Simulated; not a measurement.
Cost and result for the atomization energy of CH₇AlBNSi, SMILES `C[N]1B[SiH2][AlH]1` (12 atoms, 12 bonds).

```
atom   x (Å)   y (Å)   z (Å)
  C1  -0.248   0.903   1.727
  N2  -0.158   0.257   0.433
  B3   1.010  -0.358  -0.060
 Si4   0.560  -1.097  -1.916
 Al5  -1.339  -0.010  -0.946
  H6   0.704   0.844   2.258
  H7  -1.017   0.432   2.347
  H8  -0.518   1.958   1.620
  H9   2.024  -0.379   0.586
 H10   1.257  -0.485  -3.081
 H11   0.568  -2.578  -2.078
 H12  -2.841   0.514  -0.890
```

The species carries charge 0 and has multiplicity 1. The geometry is a stationary point of PBE0-D4/def2-TZVP. Program: an electronic-structure code. All runs use 4 threads of an Arm Neoverse V1 on a shared host. Times are those of one run each, without the atoms' runs, and a repeat can differ threefold. Electronic energies, without spin–orbit coupling; frozen cores. CCSD(T)/CBS adds CCSD(T) − MP2 in def2-TZVPP to the MP2 limit, and its time is that of the two runs behind it. T1 = 0.014. B3LYP takes the VWN-RPA correlation (the form of Gaussian; ORCA's B3LYP/G).

CCSD(T)/CBS is a level of theory with its own doubt, some kJ/mol a heavy atom from the limit and from the frozen cores, so smaller differences don't rank the functionals.

| level | functions | wall time | atomization (kJ/mol) | difference from CCSD(T)/CBS | per bond |
| --- | --- | --- | --- | --- | --- |
| revPBE-D4/def2-TZVPP | 275 | 2.7 s | 4096.4 | -19.9 | -1.7 |
| PBE-D4/def2-TZVPP (with forces) | 275 | 3.2 s | 4183.9 | 67.6 | 5.6 |
| PBE0-D4/def2-TZVPP | 275 | 3.6 s | 4135.0 | 18.7 | 1.6 |
| BHLYP-D4/def2-TZVPP | 275 | 3.8 s | 4046.6 | -69.7 | -5.8 |
| CCSD(T)/def2-SVP | 113 | 4.4 s | 3902.7 | -213.6 | -17.8 |
| B3LYP-D4/def2-TZVPP (with forces) | 275 | 6 s | 4133.2 | 16.9 | 1.4 |
| r2SCANh-D4/def2-TZVPP | 275 | 6.5 s | 4122.5 | 6.2 | 0.5 |
| B2PLYP/def2-TZVPP | 275 | 7 s | 4078.7 | -37.6 | -3.1 |
| PBE-QIDH/def2-TZVPP | 275 | 7 s | 4103.8 | -12.5 | -1.0 |
| B97M-V/def2-TZVPP | 275 | 12 s | 4167.0 | 50.7 | 4.2 |
| MP2/def2-QZVPP | 521 | 27 s | 4111.8 | -4.5 | -0.4 |
| CCSD(T)/def2-TZVPP | 275 | 2.4 min | 4011.1 | -105.2 | -8.8 |
| CCSD(T)/CBS(def2) | – | 2.8 min | 4116.3 | 0.0 | 0.0 |

From PBE to PBE0 (25 % exact exchange), in def2-TZVPP and without D4, the atomization energy moves by −44.8 kJ/mol: exact exchange takes away binding that semilocal exchange gives to molecules. Leaving LDA and LC-ωPBE aside and taking each functional with its dispersion term where it has one, the values spread over 137.3 kJ/mol, from BHLYP-D4 to PBE-D4. LDA lies +508.2 kJ/mol from PBE without D4, its usual overbinding. At CCSD(T), def2-SVP lies −213.7 kJ/mol from the extrapolated value and def2-TZVPP −105.2 kJ/mol: correlation converges slowly with the basis, and small sets miss more of it in the bonded molecule than in its fragments.
